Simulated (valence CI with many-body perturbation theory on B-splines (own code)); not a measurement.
**E1 transitions of Ra⁸³⁺**

Calculated by relativistic CI+MBPT: three valence electrons over a frozen Dirac-Fock core [He], radial functions for each j: 11 s, 11 p, 9 d, 7 f, 5 g, 2 h, 1 i, with the one-electron correlation potential Σ1 (screened to all orders), the two-electron term Σ2, the three-electron term Σ3, Breit, model QED; selected single and double excitations, second order for the rest (own B-spline code, finite nucleus).

No measured spectrum was set against this ion. As an estimate, large intervals hold to a few tenths of a per cent, small ones and those within an open d or f shell to about a per cent.

Lines 1 to 50 of 286 in falling wavelength, among levels below 21610 eV, chosen from the strongest by gf and those to the six lowest levels. Wavelengths and rates use the calculated energies. Electric multipoles are in the length gauge, E1 and E2 with the static RPA response of the core. Weak lines are less certain than strong ones. Lines between different terms over intervals too small for the method are left out, as are lines whose strength nearly cancels. The highest levels of a list are the least certain.

Levels are named by their leading jj configuration (3d3/2^4 stands for four electrons in 3d with j = 3/2), which in mixed levels can hold well under half, so a name can repeat and another be missing. Letters in brackets count levels of one name in rising energy.

```csv
λ vac (nm),Upper,Lower,A (s⁻¹),S (a.u.) with core polarisation,S without
4.685,(2s 2p1/2 2p3/2) J=3/2 [a],(2s^2 2p3/2) J=3/2,2.07e+09,4.19e-04,4.20e-04
4.055,(2p1/2^2 3d5/2) J=5/2,(2p1/2^2 3p3/2) J=3/2,1.83e+11,3.61e-02,3.61e-02
4.042,(2s 2p3/2 3d5/2) J=7/2 [a],(2s 2p3/2 3p3/2) J=5/2 [a],1.18e+11,3.07e-02,3.07e-02
4.029,(2s 2p1/2 2p3/2) J=5/2,(2s^2 2p3/2) J=3/2,1.30e+10,2.52e-03,2.53e-03
4.024,(2p1/2 2p3/2 3d5/2) J=7/2 [b],(2p1/2 2p3/2 3p3/2) J=5/2 [b],1.08e+11,2.77e-02,2.77e-02
4.009,(2s 2p3/2 3d5/2) J=9/2,(2s 2p3/2 3p3/2) J=7/2,1.69e+11,5.37e-02,5.37e-02
4.005,(2p1/2 2p3/2 3d5/2) J=7/2 [a],(2p1/2 2p3/2 3p3/2) J=5/2 [a],1.69e+11,4.28e-02,4.28e-02
3.982,(2s 2p1/2 3d5/2) J=5/2 [a],(2s 2p1/2 3p3/2) J=3/2 [a],1.70e+11,3.18e-02,3.18e-02
3.965,(2p1/2 2p3/2 3d5/2) J=9/2,(2p1/2 2p3/2 3p3/2) J=7/2,1.49e+11,4.57e-02,4.57e-02
3.957,(2s 2p1/2 3d5/2) J=7/2,(2s 2p1/2 3p3/2) J=5/2,1.32e+11,3.22e-02,3.22e-02
3.947,(2s 2p3/2 3d5/2) J=5/2 [b],(2s 2p3/2 3p3/2) J=3/2 [b],1.64e+11,2.98e-02,2.98e-02
3.914,(2s 2p1/2 3d5/2) J=5/2 [b],(2s 2p1/2 3p3/2) J=3/2 [b],1.54e+11,2.74e-02,2.74e-02
3.900,(2s 2p3/2 3d5/2) J=7/2 [b],(2s 2p3/2 3p3/2) J=5/2 [b],1.99e+11,4.65e-02,4.65e-02
3.880,(2s^2 3d5/2) J=5/2,(2s^2 3p3/2) J=3/2,2.01e+11,3.48e-02,3.48e-02
3.330,(2s 2p1/2^2) J=1/2,(2s^2 2p1/2) J=1/2,4.20e+10,1.53e-03,1.53e-03
3.247,(2p1/2^2 2p3/2) J=3/2,(2s 2p1/2 2p3/2) J=1/2,2.04e+10,1.38e-03,1.38e-03
3.064,(2s 2p1/2 2p3/2) J=1/2,(2s^2 2p3/2) J=3/2,2.88e+10,8.18e-04,8.19e-04
3.060,(2s 2p1/2 2p3/2) J=3/2 [b],(2s^2 2p3/2) J=3/2,2.08e+10,1.17e-03,1.18e-03
2.589,(2p1/2^2 2p3/2) J=3/2,(2s 2p1/2 2p3/2) J=5/2,1.15e+11,3.94e-03,3.95e-03
2.376,(2p1/2^2 2p3/2) J=3/2,(2s 2p1/2 2p3/2) J=3/2 [a],2.83e+10,7.49e-04,7.50e-04
1.238,(2p1/2 2p3/2 3d3/2) J=5/2 [b],(2p1/2 2p3/2 3p1/2) J=3/2 [b],2.87e+12,1.61e-02,1.61e-02
1.233,(2s 2p1/2 3d3/2) J=3/2 [b],(2s 2p1/2 3p1/2) J=1/2 [b],2.73e+12,1.01e-02,1.01e-02
1.230,(2p1/2 2p3/2 3d3/2) J=3/2 [b],(2p1/2 2p3/2 3p1/2) J=3/2 [b],3.04e+12,1.12e-02,1.12e-02
1.228,(2s 2p1/2 3d3/2) J=1/2,(2s 2p1/2 3p1/2) J=1/2 [b],3.93e+12,7.18e-03,7.18e-03
1.201,(2s 2p3/2 3d3/2) J=5/2 [a],(2s 2p3/2 3p1/2) J=3/2 [a],2.38e+12,1.22e-02,1.22e-02
1.200,(2s 2p3/2 3d3/2) J=5/2 [a],(2s 2p3/2 3p1/2) J=5/2,2.73e+12,1.40e-02,1.40e-02
1.198,(2s 2p3/2 3d3/2) J=3/2 [b],(2s 2p3/2 3p1/2) J=3/2 [b],2.14e+12,7.27e-03,7.27e-03
1.196,(2s 2p3/2 3d3/2) J=3/2 [b],(2s 2p3/2 3p1/2) J=1/2,2.76e+12,9.34e-03,9.34e-03
1.193,(2s 2p3/2 3d3/2) J=5/2 [b],(2s 2p3/2 3p1/2) J=3/2 [b],5.21e+12,2.62e-02,2.62e-02
1.191,(2s 2p3/2 3d3/2) J=3/2 [a],(2s 2p3/2 3p1/2) J=3/2 [a],4.17e+12,1.39e-02,1.39e-02
1.190,(2s^2 3d3/2) J=3/2,(2s^2 3p1/2) J=1/2,5.06e+12,1.68e-02,1.68e-02
1.189,(2s 2p3/2 3d3/2) J=7/2,(2s 2p3/2 3p1/2) J=5/2,5.13e+12,3.40e-02,3.40e-02
1.188,(2p1/2^2 3d3/2) J=3/2,(2p1/2^2 3p1/2) J=1/2,5.22e+12,1.73e-02,1.73e-02
1.187,(2p1/2 2p3/2 3d3/2) J=5/2 [a],(2p1/2 2p3/2 3p1/2) J=3/2 [a],4.12e+12,2.04e-02,2.04e-02
1.186,(2p1/2 2p3/2 3d3/2) J=3/2 [a],(2p1/2 2p3/2 3p1/2) J=3/2 [a],2.04e+12,6.71e-03,6.71e-03
1.185,(2s 2p1/2 3d3/2) J=3/2 [a],(2s 2p1/2 3p1/2) J=1/2 [a],5.01e+12,1.64e-02,1.64e-02
1.182,(2s 2p3/2 3d3/2) J=1/2 [a],(2s 2p3/2 3p1/2) J=3/2 [a],5.48e+12,8.93e-03,8.93e-03
1.181,(2p1/2 2p3/2 3d3/2) J=7/2,(2p1/2 2p3/2 3p1/2) J=5/2,5.30e+12,3.45e-02,3.45e-02
1.181,(2s 2p1/2 3d3/2) J=5/2,(2s 2p1/2 3p1/2) J=3/2,5.20e+12,2.54e-02,2.54e-02
1.180,(2p1/2 2p3/2 3d3/2) J=3/2 [a],(2p1/2 2p3/2 3p1/2) J=1/2,2.95e+12,9.55e-03,9.55e-03
1.179,(2p1/2 2p3/2 3p3/2) J=3/2 [a],(2p1/2 2p3/2 3s) J=3/2 [b],3.57e+12,1.16e-02,1.16e-02
1.177,(2s 2p3/2 3p3/2) J=3/2 [a],(2s 2p3/2 3s) J=3/2 [a],6.21e+12,2.00e-02,2.00e-02
1.177,(2s 2p3/2 3d3/2) J=1/2 [b],(2s 2p3/2 3p1/2) J=1/2,4.64e+12,7.46e-03,7.46e-03
1.173,(2s 2p1/2 3p3/2) J=3/2 [b],(2s 2p1/2 3s) J=1/2 [b],4.23e+12,1.35e-02,1.35e-02
1.170,(2p1/2 2p3/2 3p3/2) J=7/2,(2p1/2 2p3/2 3s) J=5/2,7.21e+12,4.56e-02,4.56e-02
1.169,(2s 2p1/2 3p3/2) J=1/2,(2s 2p1/2 3s) J=1/2 [b],6.60e+12,1.04e-02,1.04e-02
1.169,(2p1/2 2p3/2 3d3/2) J=1/2 [a],(2p1/2 2p3/2 3p1/2) J=1/2,4.84e+12,7.62e-03,7.62e-03
1.166,(2p1/2 2p3/2 3p3/2) J=5/2 [a],(2p1/2 2p3/2 3s) J=3/2 [a],7.75e+12,3.64e-02,3.64e-02
1.165,(2s 2p3/2 3p3/2) J=5/2 [b],(2s 2p3/2 3s) J=3/2 [b],7.60e+12,3.55e-02,3.55e-02
1.160,(2p1/2 2p3/2 3d3/2) J=5/2 [b],(2p1/2 2p3/2 3p1/2) J=5/2,1.86e+12,8.62e-03,8.62e-03
```

The run behind this took 1.8 min of wall time on one thread of AMD EPYC 9R14 (Zen 4). The host was shared with other jobs.
